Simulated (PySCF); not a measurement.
Isomers C5H9BO2:

A. `CC(=C)C(=C)B(O)O`
B. `C=CC/C=C/B(O)O`
C. SMILES CCC1=CC=[O+][BH2-]O1
D. SMILES OB(O)[C@@]12CC[C@@H]1C2

Spectrum 1. 1H NMR (400 MHz, computed): δ 7.57 (d, J = 4.5 Hz, 1H), 5.46 (d, J = 4.5 Hz, 1H), 3.79 (br, 2H), 2.37 (q, J = 8.1 Hz, 2H), 1.13 (t, J = 8.1 Hz, 3H). 13C{1H} NMR (computed): δ 201.0 (C), 183.4 (CH), 105.1 (CH), 33.0 (CH2), 7.8 (CH3).

Spectrum 2. 1H NMR (400 MHz, computed): δ 7.01 (dt, J = 17.8, 8.6 Hz, 1H), 6.09 (ddt, J = 17.8, 11.2, 8.6 Hz, 1H), 5.33 (dq, J = 17.8, 2.0 Hz, 1H), 5.25 (dq, J = 11.2, 2.0 Hz, 1H), 5.22 (dt, J = 17.8, 1.8 Hz, 1H), 3.49 (br s, 2H), 2.90 (tq, J = 8.6, 1.8 Hz, 2H). 13C{1H} NMR (computed): δ 162.3 (CH), 144.6 (CH), 126.7 (CH), 122.6 (CH2), 48.2 (CH2).

Spectrum 3. 1H NMR (400 MHz, computed): δ 2.56 (br s, 2H), 2.15 (tdd, J = 12.4, 4.5, 1.2 Hz, 1H), 1.95 (ttd, J = 12.3, 5.2, 1.2 Hz, 1H), 1.55 (ddt, J = 6.5, 5.3, 1.9 Hz, 1H), 1.37 (ddd, J = 12.3, 7.1, 4.5 Hz, 1H), 1.20 (m, 1H), 1.15 (ddt, J = 6.5, 4.3, 1.2 Hz, 1H), 0.72 (dd, J = 4.3, 2.2 Hz, 1H). 13C{1H} NMR (computed): δ 24.5 (CH2), 24.4 (CH2), 23.8 (CH2), 23.7 (CH), 11.2 (C).

Spectrum 4. 1H NMR (400 MHz, computed): δ 6.34 (d of quint, J = 2.3, 1.2 Hz, 1H), 5.65 (dd, J = 1.8, 1.0 Hz, 1H), 5.62 (sext of d, J = 1.9, 1.0 Hz, 1H), 5.54 (td, J = 1.8, 1.1 Hz, 1H), 4.00 (br s, 2H), 1.89 (t, J = 1.6 Hz, 3H). 13C{1H} NMR (computed): δ 155.5 (C), 148.7 (C), 130.7 (CH2), 128.5 (CH2), 22.2 (CH3).

[PySCF 2.14.0 with density-fitted response routines: σ from GIAO-PBE0/pcSseg-1; spin–spin couplings from B3LYP/pcJ-1 (spin–dipole term left out of most H,H and C,H couplings); coordinates at the PBE0-D3(BJ)/def2-SVP level; fast rotation and ring inversion assumed for equivalent nuclei; a single conformation; isolated molecule; non-relativistic]

Referencing at the same level of theory: 1H (σ = 31.27 ppm) and 13C (σ = 184.41 ppm) against TMS. Multiplet labels drop J under 1 Hz and among equivalent protons, and merge close values. Unscaled 3J(H,H) run several per cent high. Couplings to H on boron are left out. Carbons bonded to boron are broad in practice. Shifts are as computed. Against solution values, carbons near 30 ppm lie about +2 ppm off and those near 130 ppm about +5 ppm. Of 1313 compounds with measured shifts, 239 miss one by over three times the rms of a fit or turn the order of signals round; such compounds aren't used in these exercises. OH and NH positions are gas-phase values without hydrogen bonding to other molecules.

**Question.** Which spectrum belongs to which compound?

**Answer.** 1–C, 2–B, 3–D, 4–A.

- Spectrum 1 (C): 5 13C signals; δC 201.0 is an alkene carbon bearing oxygen; δC 183.4 is an aldehyde carbonyl carbon.
- Spectrum 2 (B): 5 13C signals; δC 162.3 is an alkene CH; δC 144.6 is an alkene CH.
- Spectrum 3 (D): 5 13C signals; δC 24.5 is a three-membered-ring carbon; δC 24.4 is an sp3 CH2 in a ring.
- Spectrum 4 (A): 5 13C signals; δC 155.5 is a fully substituted alkene carbon; δC 148.7 is a fully substituted alkene carbon.

Wall times with 17 atoms in the input: PBE0/pcSseg-1 NMR shielding (4 runs), 21 to 47 s each; B3LYP/pcJ-1 indirect spin-spin coupling (4 runs), 79 s to 2.8 min each. They ran on one thread of Arm Neoverse N1 or Arm Neoverse V2. Each time covers all that its run computed. The hosts were shared, so the times are rough.
